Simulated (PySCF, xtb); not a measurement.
C4H7NSi, SMILES N1CC=C[SiH2]C=1.

GFN2-xTB (xtb) at its own geometry gives an orbital gap of 2.58 eV and a dipole moment of 1.33 D.

Geometry: PBE0-D3(BJ)/def2-SVP. This is a generated structure with no PubChem entry under its InChIKey; it may be hypothetical. The values are those of a single conformer.

### Question
What does PySCF with CAM-B3LYP/def2-TZVP give? (The exact figures need the calculation; the answer reports its results.)

### Answer
gap 8.50 eV (levels -8.06 and 0.44 eV), dipole 1.47 D.
